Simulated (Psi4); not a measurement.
silacyclobutane (C3H8Si), singlet, geometry from GFN2-xTB.

Here is a job for Psi4.
```
memory 2 GB

molecule {
0 1
  C     0.94016925    0.39805364    0.93756297
  C     0.99930330   -0.74626934   -0.09591889
  Si   -0.77881964   -0.36144439   -0.68319456
  C    -0.38448642    1.07057269    0.52035540
  H     1.79758492    1.06860867    0.88594702
  H     0.88094386    0.00849054    1.95305098
  H     1.76805182   -0.57948533   -0.84803349
  H     1.18886207   -1.72221791    0.34515954
  H    -1.81068026   -1.29894242   -0.23630310
  H    -0.96271943   -0.02265274   -2.09491916
  H    -0.22126520    2.03238174    0.03791393
  H    -1.06721963    1.23989694    1.34991129
}

set basis sto-3g
set freeze_core true
set mp2_type conv
set scf_type pk
set puream true
set d_convergence 1e-8

energy('ccsd(t)')
print_variables()
```

**Question.** What does this run give for the MP2 correlation energy, total energy, number of basis functions, nuclear repulsion energy?

**Answer.** 
```yaml
MP2 correlation energy: -0.1956 Eh
total_energy: -402.7423 Eh
number_of_basis_functions: 32
nuclear_repulsion_energy: 167.7068 Eh
```
